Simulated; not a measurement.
The numbers below are computed, except where a source is named.
Species: Th XVIII. Configuration: [Xe] 4f14 5d4 6p1 (not the ground configuration). Level of theory: Dirac Kohn-Sham, PBEsol, spin-unpolarised, spherical densities, point nucleus; open shells fill j = l - 1/2 first (a radial shooting solver on a logarithmic mesh with Libxc functionals).

Spin-orbit splittings of the eigenvalues, e(l+1/2) - e(l-1/2), with zeta = 2 splitting/(2l+1) and mean radii in bohr:

shell  occ.  splitting (eV)  zeta (eV)  <r> j=l-1/2  <r> j=l+1/2
2p        6            3434       2289      0.04746      0.05742
3p        6           787.1      524.7       0.1430       0.1609
3d       10           161.6      64.63       0.1389       0.1443
4p        6           204.0      136.0       0.3296       0.3653
4d       10           37.88      15.15       0.3626       0.3734
4f       14           9.760      2.789       0.3635       0.3688
5p        6           52.12      34.74       0.7009       0.7655
5d        4           8.810      3.524       0.8266       0.8453
6p        1           18.44      12.29        1.293        1.384

Cost: the calculation behind this needed 0.24 s (wall time) on one thread (processor not recorded).
